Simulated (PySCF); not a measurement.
This PySCF input asks for the NMR shieldings of `CC[O][AlH][CH]1CCC1`, C6H13AlO; the geometry comes from GFN2-xTB.

```python
import basis_set_exchange as bse
import numpy as np
from pyscf import gto, dft
from pyscf.prop import nmr

atoms = """
C     3.684872   -0.367803    0.014615
C     2.902102    0.937171    0.078546
O     1.577018    0.710137    0.464548
Al    0.062521    0.316828    0.968417
C    -1.666246    0.930342    0.139414
C    -1.910422    0.320378   -1.263243
C    -2.583035   -0.870412   -0.576926
C    -2.736656   -0.033419    0.695103
H     3.662655   -0.856284    0.985916
H     4.716235   -0.171532   -0.266265
H     3.235483   -1.034235   -0.718355
H     2.907273    1.424454   -0.903697
H     3.368114    1.614931    0.804215
H    -0.051106   -0.664950    2.144062
H    -1.940655    1.989974    0.201862
H    -1.035422    0.099253   -1.878294
H    -2.615844    0.905094   -1.854772
H    -1.878458   -1.691752   -0.426235
H    -3.493978   -1.257399   -1.032069
H    -3.723569    0.417666    0.791421
H    -2.489802   -0.546797    1.631265
"""
names = dict.fromkeys(["C", "O", "Al", "H"], "pcSseg-1")
basis = {el: gto.basis.parse(bse.get_basis(n, elements=[el], fmt="nwchem")) for el, n in names.items()}
mol = gto.M(atom=atoms, basis=basis, charge=0, verbose=0)
mf = dft.RKS(mol, xc="PBE0")
mf.grids.level = 2
mf.grids.alignment = dft.numint.BLKSIZE   # the property module wants whole blocks of grid points
mf.conv_tol = 1e-9
mf.kernel()

calc = nmr.RKS(mf)   # GIAO
C = mf.mo_coeff
Co = C[:, mf.mo_occ > 0]
resp = mf.gen_response(singlet=True, hermi=2)
def vind(x):   # induced exchange potential for any number of trial vectors
    d = np.einsum("pi,xij,qj->xpq", C, 2 * x.reshape(-1, C.shape[1], Co.shape[1]), Co, optimize=True)
    return np.einsum("xpq,pi,qj->xij", resp(d - d.transpose(0, 2, 1)), C, Co, optimize=True).ravel()
mo1, _ = nmr.rhf.solve_mo1(calc, with_cphf=vind)
sigma = calc.kernel(mo1)
for i, s in enumerate(sigma):   # ppm
    print("%2d %-2s %9.2f" % (i, mol.atom_pure_symbol(i), np.trace(s) / 3))
```

**Question.** What are the results?

**Answer.** 
```
 0 C     163.28
 1 C     120.75
 2 O     237.23
 3 Al    397.88
 4 C     167.66
 5 C     159.83
 6 C     161.68
 7 C     163.54
 8 H      30.04
 9 H      30.60
10 H      30.22
11 H      27.14
12 H      27.16
13 H      27.21
14 H      30.19
15 H      29.74
16 H      29.27
17 H      29.89
18 H      29.64
19 H      29.33
20 H      29.53
```

These numbers come from an equivalent density-fitted implementation of the same equations, which agrees with the script to about 0.01 ppm for H and up to a few tenths of a ppm for heavy atoms, so last digits may differ.

Size and cost of the density-fitted run: 208 basis functions, 39 s wall time on 1 thread of an Arm Neoverse V1, shared host.
